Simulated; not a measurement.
GaCl2(nPr) (C₃H₇Cl₂Ga), relaxed as a singlet with RKS B3LYP-D4/def2-SVP, starting from the GFN2-xTB geometry. Force threshold 0.02 eV/Å.

Start:

```
atom   x (Å)   y (Å)   z (Å)
  C1  -0.072   0.072   0.790
  C2   0.224  -0.128  -0.700
  C3   1.616  -0.722  -0.897
 Cl4  -2.296   2.945   1.205
 Cl5  -3.684  -0.330   1.185
 Ga6  -1.956   0.869   1.073
  H7  -0.019  -0.886   1.316
  H8   0.661   0.755   1.233
  H9   0.162   0.833  -1.223
 H10  -0.523  -0.797  -1.140
 H11   1.690  -1.691  -0.408
 H12   1.823  -0.854  -1.956
 H13   2.375  -0.066  -0.477
```

```csv
step,energy (eV),largest force component (eV/Å),SCF passes
1,-80637.7140,1.904,15
2,-80637.8447,0.424,19
3,-80637.8538,0.076,19
4,-80637.8543,0.027,14
5,-80637.8543,0.010,12
```

Force components are those of the run's own axes.

End:

Cartesian coordinates in Å:
```
C -0.106 0.087 0.792
C 0.224 -0.127 -0.695
C 1.617 -0.723 -0.905
Cl -2.272 2.973 1.213
Cl -3.684 -0.368 1.185
Ga -1.898 0.847 1.072
H -0.065 -0.868 1.342
H 0.620 0.772 1.260
H 0.153 0.833 -1.237
H -0.530 -0.791 -1.155
H 1.708 -1.703 -0.409
H 1.835 -0.867 -1.976
H 2.398 -0.065 -0.488
```

By distances, no bond broke or formed. The bond that changes most is C1–Ga6, from 2.07 to 1.97 Å (atoms count from 1).

No frequencies were taken in this run, so the end may be a saddle point.

Run time 13 s (4 threads of Arm Neoverse V1 on a shared host).
